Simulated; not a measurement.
Reactions of `CO[Si](S)(Cl)Cl`.

Isolated molecules relaxed with PBE0-D4/def2-TZVP; ΔE leaves out vibrations. CCSD(T)/CBS is the MP2 limit (def2-TZVPP, def2-QZVPP) plus CCSD(T) − MP2 in def2-TZVPP, frozen cores. This one scheme is used for every species, atoms too. DFT in def2-TZVPP. No spin–orbit coupling; open shells (•) take unrestricted orbitals. Spin–orbit coupling would lower the free atoms: a little for Cl. Each species was taken in one conformer, which may not be the lowest.

```
                                                                 reaction  PBE-D4 (eV)  B2PLYP (eV)  r2SCAN-D4 (eV)  MP2/CBS(def2) (eV)  CCSD(T)/CBS(def2) (eV)
                       `CO[Si](S)(Cl)Cl` + H–F → `F[Si](S)(Cl)Cl` + CH₃OH        -0.31        -0.36           -0.35               -0.22                   -0.27
                        `CO[Si](S)(Cl)Cl` + H₂O → `CO[Si](O)(Cl)Cl` + H₂S        -0.43        -0.62           -0.56               -0.47                   -0.53
                           `CO[Si](S)(Cl)Cl` + H₂ → `CO[SiH](Cl)Cl` + H₂S         0.43         0.28            0.42                0.48                    0.37
                      `CO[Si](S)(Cl)Cl` + HCl → `S[Si](Cl)(Cl)Cl` + CH₃OH         0.10         0.21            0.18                0.16                    0.21
                         `CO[Si](S)(Cl)Cl` + H–F → `CO[Si](F)(S)Cl` + HCl        -0.44        -0.58           -0.55               -0.41                   -0.50
                                 `CO[Si](S)(Cl)Cl` → Cl• + `CO[Si](S)Cl`•         4.79         4.73            4.81                5.26                    4.99
`CO[Si](S)(Cl)Cl` + `CO[Si](F)(F)S` → `CO[Si](F)(F)S[Si](Cl)(Cl)OC` + H₂S        -0.09        -0.03           -0.08               -0.09                   -0.08
          `CO[Si](S)(Cl)Cl` + dimethylamine → `CO[Si](Cl)(Cl)N(C)C` + H₂S        -0.07        -0.13           -0.13               -0.16                   -0.18
                        `CO[Si](S)(Cl)Cl` + H–F → `CO[Si](F)(Cl)Cl` + H₂S        -0.76        -0.99           -0.93               -0.79                   -0.88
                               `CO[Si](S)(Cl)Cl` → `S[SiH](Cl)Cl` + `C=O`         2.16         2.12            2.32                2.37                    2.26
```

Largest T1 diagnostic: 0.015, for `C=O`.

Wall times of runs on species here (2 to 17 atoms): PBE-D4/def2-TZVPP single point (20 runs), 0.1 to 10 s each on 2 to 4 threads, plus one NVIDIA H100 GPU for 5 of the runs; r2SCAN-D4/def2-TZVPP single point (20 runs), 0.2 to 11 s each on 2 to 4 threads, plus one NVIDIA H100 GPU for 5 of the runs; MP2/def2-QZVPP single point (12 runs), 2.8 to 39 s each on 2 to 4 threads, plus one NVIDIA H100 GPU for 6 of the runs; PBE0-D4/def2-TZVP vibrational analysis (13 runs), 0.15 s to 4.9 min each on 2 to 4 threads. They ran on various AMD EPYC and Arm Neoverse processors (where recorded). Some hosts and some GPUs were shared, so the times are rough. The program was a development build.
